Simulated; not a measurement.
The same hydrolysis along the group Mg, Zn, Cd.

Computed with an electronic-structure code on PBE0-D4/def2-TZVP structures; ΔE is electronic, products minus reactants. CCSD(T)/CBS is the MP2 limit (def2-TZVPP, def2-QZVPP) plus CCSD(T) − MP2 in def2-TZVPP, frozen cores. This one scheme is used for every species. Elements past krypton have def2 core potentials. For Cd, Mg outer-core shells are correlated without core-valence functions, which leaves a few kJ/mol of doubt a bond. Scalar relativity is left out up to krypton. Each species was taken in one conformer, which may not be the lowest.

Problem. Order these by ΔE at CCSD(T)/CBS, lowest first. (Best estimate.)
A. `C[O][Mg][Cl]` + H₂O → `C[O][Mg][OH]` + HCl
B. `C[O][Cd][Cl]` + H₂O → `C[O][Cd][OH]` + HCl
C. `C[O][Zn][Cl]` + H₂O → `C[O][Zn][OH]` + HCl

Solution. A (+0.88 eV), C (+1.02 eV), B (+1.23 eV).

Largest T1 diagnostic: 0.017, for `C[O][Zn][OH]`.

Wall-clock times of runs on species here: PBE0-D4/def2-TZVP vibrational analysis (8 runs), 0.8 s to 1.8 min each. They ran on 2 to 4 threads of various AMD EPYC, Arm Neoverse and Intel Xeon processors (where recorded). Some shared hosts; development build.
